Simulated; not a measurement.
Effect of the nuclear size on neutral moscovium, [Rn] 5f14 6d10 7s2 7p3. Method: Dirac Kohn-Sham, LDA (Slater exchange, Perdew-Wang correlation), spin-unpolarised, spherical densities, finite nucleus; open shells are shared between the two j in proportion to 2j + 1; Fermi nuclear charge, rms radius 6.1 fm; computed with a radial shooting solver on a logarithmic mesh with Libxc functionals. The rms radius is varied about that value; shifts are against it.

rms radius (fm) = 5.2918: total energy shift (eV) -919; density at nucleus (e/bohr^3) 5.289e+07; 1s1/2 shift (meV) -321000; 2s1/2 shift (meV) -71200; 6s1/2 shift (meV) -386; 6p1/2 shift (meV) -62.0; 7s1/2 shift (meV) -54.8; 7p1/2 shift (meV) -4.13; 7p3/2 shift (meV) 2.59
rms radius (fm) = 5.536: total energy shift (eV) -643; density at nucleus (e/bohr^3) 5.056e+07; 1s1/2 shift (meV) -225000; 2s1/2 shift (meV) -49800; 6s1/2 shift (meV) -270; 6p1/2 shift (meV) -43.4; 7s1/2 shift (meV) -38.3; 7p1/2 shift (meV) -2.89; 7p3/2 shift (meV) 1.82
rms radius (fm) = 6.1036: total energy shift (eV) 0; density at nucleus (e/bohr^3) 4.587e+07; 1s1/2 shift (meV) 0.000; 2s1/2 shift (meV) 0.000; 6s1/2 shift (meV) 0.000; 6p1/2 shift (meV) 0.000; 7s1/2 shift (meV) 0.000; 7p1/2 shift (meV) 0.000; 7p3/2 shift (meV) 0.000
rms radius (fm) = 6.3783: total energy shift (eV) 311; density at nucleus (e/bohr^3) 4.39e+07; 1s1/2 shift (meV) 109000; 2s1/2 shift (meV) 24100; 6s1/2 shift (meV) 130; 6p1/2 shift (meV) 21.1; 7s1/2 shift (meV) 18.5; 7p1/2 shift (meV) 1.41; 7p3/2 shift (meV) -0.882
rms radius (fm) = 7.3304: total energy shift (eV) 1390; density at nucleus (e/bohr^3) 3.82e+07; 1s1/2 shift (meV) 487000; 2s1/2 shift (meV) 107000; 6s1/2 shift (meV) 581; 6p1/2 shift (meV) 94.7; 7s1/2 shift (meV) 82.5; 7p1/2 shift (meV) 6.33; 7p3/2 shift (meV) -3.95

Slopes of the eigenvalues against <r^2> in GHz/fm^2, as finite differences over the two radii next to the reference (eigenvalue slopes, not the field-shift constants of lines): 1s1/2 8040000, 2s1/2 1780000, 6s1/2 9640, 6p1/2 1550, 7s1/2 1370, 7p1/2 104, 7p3/2 -65.0.

Timing: 5 timed runs behind this took 0.26 s of wall time each, on one thread (processor not recorded).
